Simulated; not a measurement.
A nudged elastic band was laid between two geometries of H2 + H7NOSi2 (13 atoms, charge 0, multiplicity 1).

Level of theory: RKS B3LYP-D4/6-31G*.

```json
{
 "movable images": "7",
 "climbing image": "yes",
 "spring": "5.0 eV/Å²",
 "optimiser": "quadratic models (default)",
 "start path": "through a guess of the saddle point",
 "force threshold": "0.05 eV/Å",
 "iteration limit": "60",
 "end points": "relaxed"
}
```

First end point:

```xyz
13
Properties=species:S:1:pos:R:3
Si -0.277 0.155 -0.044
O -0.349 -0.213 1.576
Si -1.380 -0.307 2.862
H -2.240 -1.520 2.769
H -0.581 -0.377 4.112
H -2.268 0.889 2.920
H 1.164 0.237 -0.369
H -0.993 1.439 -0.261
N -0.994 -0.984 -1.115
H -0.576 -1.895 -1.261
H -1.998 -1.017 -1.243
H 1.626 -2.949 1.913
H 1.247 -2.311 1.870
```

Last end point:

```xyz
13
Properties=species:S:1:pos:R:3
Si 0.664 -0.233 -0.329
O -1.221 -1.600 1.890
Si -1.636 -0.609 3.178
H -1.760 -1.389 4.441
H -0.634 0.469 3.397
H -2.948 -0.024 2.819
H 1.511 0.211 -1.469
H 0.443 0.909 0.597
N -0.834 -0.792 -0.986
H -1.476 -1.235 -0.337
H -0.827 -1.260 -1.885
H 1.472 -1.238 0.446
H -0.373 -2.061 1.965
```

(1) Which bonds break or form, and what moves?

(2) What energy profile does the band end with?

(3) What is the geometry of the highest image?

## Answers

(1) Bonds broken: Si1–O2, H12–H13. Bonds formed: Si1–H12, O2–H13. H2 + H7NOSi2 becomes H4OSi + H5NSi.

(2) The forces met the threshold. The highest image is number 4 of 0 to 8, 2.58 eV above the first end and 1.56 eV above the last; the last end lies 1.02 eV above the first. Neighbouring images differ by up to 2.3 eV, so the band resolves the path poorly. A vibrational analysis at the climbing image gives one clearly imaginary mode, 1392i cm⁻¹: a first-order saddle point. The orbitals stay closed-shell, which can raise the energy where a bond breaks towards radicals; this wasn't checked here.

```tsv
image	path coordinate (Å)	energy (eV)	Si1–O2 (Å)	H12–H13 (Å)	Si1–H12 (Å)
0	0.00	0.00	1.66	0.74	4.13
1	1.76	0.00	1.66	0.74	4.15
2	3.52	0.09	1.65	0.74	3.78
3	5.27	0.26	1.67	0.74	3.05
4	7.03	2.58	1.97	0.99	1.75
5	8.43	1.07	2.88	2.01	1.51
6	9.84	1.04	3.32	2.28	1.51
7	11.24	1.03	3.17	2.77	1.50
8	12.64	1.02	3.22	2.53	1.50
```

(3) 
```xyz
13
Properties=species:S:1:pos:R:3
Si 0.069 -0.305 -0.011
O -0.449 -1.060 1.736
Si -1.434 -0.566 2.990
H -2.773 -1.202 2.854
H -0.826 -0.984 4.280
H -1.610 0.913 2.993
H 1.026 -0.063 -1.141
H -0.305 1.061 0.435
N -1.005 -1.379 -0.796
H -1.700 -1.934 -0.317
H -0.896 -1.608 -1.774
H 1.488 -0.748 0.904
H 0.799 -0.974 1.575
```

The run took 7.5 min on 2 threads of Arm Neoverse V2, with other jobs on the host, peak memory 0.19 GiB.
